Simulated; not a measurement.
`C#CC#CC` + `C[SiH2]BS` → `C#CSB[SiH2]C` + `C#CC`  (substitution at a C–C bond)

Program: an electronic-structure code. Geometries: PBE0-D4/def2-TZVP. ΔE: electronic, gas phase. CBS: MP2 limit from def2 TZ/QZ plus the TZ coupled-cluster correction, frozen cores. This one scheme is used for every species. DFT in def2-TZVPP. Each species was taken in one conformer, which may not be the lowest.

| species | LDA (SPW92) energy (Eh) |
| --- | --- |
| `C#CC#CC` | -191.08069 |
| `C[SiH2]BS` | -751.67703 |
| `C#CSB[SiH2]C` | -827.14391 |
| `C#CC` | -115.58793 |

Question: Work out ΔE.

Answer: ΔE = (-827.14391) + (-115.58793) − (-191.08069) − (-751.67703) = 0.02588 Eh = +67.9 kJ/mol. CCSD(T)/CBS gives +80.3 kJ/mol.

Largest T1 diagnostic among the species: 0.014.

In def2-TZVPP, CCSD(T) changes the Hartree–Fock value by −65.5 kJ/mol (the triples alone add −11.6 kJ/mol) and MP2 changes it by −84.5 kJ/mol. The D4 term adds −13.8 kJ/mol with B3LYP and −7.3 kJ/mol with PBE0; it sums over pairs of atoms, weighted by their polarisabilities, and B3LYP, whose exchange is more repulsive, gets the larger term. Leaving LDA and LC-ωPBE aside and taking each functional with its dispersion term where it has one, the values, not all of them listed here, spread over 35.7 kJ/mol, from revPBE-D4 to BHLYP-D4. LDA lies −19.0 kJ/mol from PBE without D4.

B3LYP here is the variant with VWN-RPA as its local correlation; programs differ in this.

Wall-clock times of runs on species here (7 to 13 atoms): revPBE-D4/def2-TZVPP single point (4 runs), 0.6 to 3.7 s each; CCSD(T)/def2-TZVPP single point (4 runs), 7 s to 9.4 min each. They ran on 2 to 4 threads of various AMD EPYC, Arm Neoverse and Intel Xeon processors (where recorded). Some hosts were shared, so the times are rough. The program was a development build.
